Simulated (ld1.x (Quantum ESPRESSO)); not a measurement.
Fm: one change to a TM potential, before and after

- Element: Fm (Z = 100)
- Generator: ld1.x (Quantum ESPRESSO) 7.5
- Type: norm-conserving Troullier–Martins (Kleinman–Bylander form)
- Functional: PBE
- Relativity: scalar-relativistic
- Frozen core: [Xe] 4f14 5d10 5f11
- Valence charge: 11
- Reference configuration: 6s2 6p6 6d0 7s0 7p0 (charge +3)
- Partial waves: 6s (bound): rc 1.45 bohr; 6p (bound): rc 2.75 bohr; 6d (bound, empty): rc 2.65 bohr
- Local potential: all-electron potential smoothed inside 1.95 bohr (lloc = -1)
- Core correction: Bessel-smoothed model core, default radius (core density twice the valence density)

Change: wave 6s (bound): rc 1.45 bohr becomes 6s (bound): rc 1.82 bohr.

Cutoffs: the cutoffs (Ry, on a coarse ladder) from which the occupation-weighted sum of valence levels, in a spherical-Bessel basis at the reference potential, stays within 10 and 1 mRy of its value at 400 Ry; they do not see the model core or the augmentation charge, which bear on the density cutoff. Errors are all-electron minus pseudo energies relative to the spin-unpolarised reference configuration.

Task: How do hardness, ghosts and transferability respond?

Result: The potential gets softer (70 Ry and 120 Ry → 45 Ry and 60 Ry); of the 7 tests that both files solve, the error grows in 0 and shrinks in 6 by more than 15 % and 0.3 meV (median size 415.6 → 345.3 meV); neither file shows a bound ghost. A larger radius leaves more room for a smooth pseudo-wave, so fewer plane waves are needed. That the errors move this way runs against the usual rule that smaller radii transfer better.

| quantity | base | changed |
| --- | --- | --- |
| cutoff, loose | 70 Ry | 45 Ry |
| cutoff, tight | 120 Ry | 60 Ry |
| loose cutoff by channel (10 mRy a level) | s 60 Ry, p 12 Ry | s 40 Ry, p 12 Ry |
| bound ghosts | none | none |
| error for 6s2 6p6 6d1 7s2 7p0, meV [ΔE -40.16 eV] | -606 | -460 |
| error for 6s2 6p6 6d1 7s1 7p0, meV [ΔE -32.55 eV] | -404 | -310 |
| error for 6s2 6p6 6d1 7s0 7p0, meV [ΔE -18.96 eV] | -62 | -62 |
| error for 6s2 6p6 6d1 7s1 7p1, meV [ΔE -36.22 eV] | -316 | -235 |
| error for 6s2 6p5 6d1 7s2 7p0, meV [ΔE -7.10 eV] | -896 | -627 |
| error for 6s1 6p6 6d1 7s2 7p0, meV [ΔE 29.76 eV] | -1048 | -842 |
| error for 6s2 6p6 6d2 7s1 7p0, meV [ΔE -36.85 eV] | -416 | -345 |
| s: phases at 3.01 bohr within 0.05 rad from the reference energy up to (Ry; the scan ends near 5) | n/a | n/a |
| p: phases at 3.01 bohr within 0.05 rad from the reference energy up to (Ry; the scan ends near 5) | -1.5 | -1.5 |
| d: phases at 3.01 bohr within 0.05 rad from the reference energy up to (Ry; the scan ends near 5) | 0.6 | 0.6 |

Of two timed runs behind this, the shorter took 2.7 s of wall time and the longer 2.8 s, on one thread (processor not recorded).
